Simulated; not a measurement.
Problem. Coulomb parameter of the 5f shell of the fermium ion Fm+ in the model configuration [Rn] 5f11 7s1 7p1, as a second difference U = [E(n + 0.25) + E(n - 0.25) - 2 E(n)] / (0.25)^2 with all orbitals relaxed. "Bare": the charge of the atom changes with n. "Screened": the 7p shell takes up the change at fixed total charge, which measures U(5f,5f) + U(7p,7p) - 2 U(5f,7p). All-electron calculation, scalar-relativistic Kohn-Sham, PBE, spin-unpolarised, spherical densities, finite nucleus; Fermi nuclear charge, rms radius 5.89 fm (estimated from 0.836 A^(1/3) + 0.57 fm). Program: a radial shooting solver on a logarithmic mesh with Libxc functionals. Estimate both.

Solution. U(bare) = 13.799 eV, U(screened by 7p) = 6.426 eV, against the Slater integral F0(5f,5f) = 23.259 eV with frozen orbitals.

Time and hardware: 5 timed runs behind this needed 0.16 s of wall time each, on one thread (processor not recorded).
